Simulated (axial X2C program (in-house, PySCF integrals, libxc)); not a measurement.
**Spin–orbit effects down a group: molecules with O, HF**

Calculated with an in-house all-electron X2C program for linear molecules (integrals from PySCF), spin-free (one-electron X2C) or two-component (2c: spin–orbit coupling with atomic mean-field Coulomb and Gaunt terms, which also bring small scalar terms), in Dyall basis sets with cores contracted in-house; open shells are unrestricted.

Basis sets: Be dyall-cv3z, Mg dyall-cv3z, O dyall-av3z, O dyall-v3z, Ra dyall-v3z, Sr dyall-cv3z.

```csv
molecule,spin-free state,Re (Å),ωe (cm⁻¹),De (eV),2c state,Re 2c (Å),ωe 2c (cm⁻¹),De 2c (eV)
BeO,"M_S = 0, Λ = 0",1.292,1720.4,1.67,Ω = 0,1.292,1720.2,1.67
MgO,"M_S = 1, Λ = 1",1.855,684.9,1.28,Ω = 2,1.855,684.7,1.28
SrO,"M_S = 0, Λ = 0",1.900,727.1,0.65,Ω = 0,1.900,727.2,0.65
RaO,"M_S = 0, Λ = 0",2.021,671.9,1.01,Ω = 0,2.019,677.7,1.06
```

Each entry is the lowest single determinant of a limited PBE0 search at one distance. De goes to single-determinant-based atoms at the same level (for ions the charge split of lowest energy) and is withheld (n/a) where an atom does not fit its ground term or J level. Main or longest-lived isotopes. One determinant is a doubtful description, or other states lie close, for MgO; these need not be ground states, and all values refer to the states named. Some open-shell Ω = 0 determinants are out of reach, so the Ω given for MgO need not be the lowest component. With several unpaired electrons the Ω given is that of one determinant, not necessarily of the lowest component. Some light 2c atoms are not at their ground J level, so De misses part of their lowering (0.04 eV or less).

Run times: 8 timed runs behind this (inputs of 2 atoms) took 0.39 to 12 s of wall time each (median 2.1 s), on one thread of various Arm Neoverse processors (where recorded). Some hosts were shared with other jobs, which can slow a run.
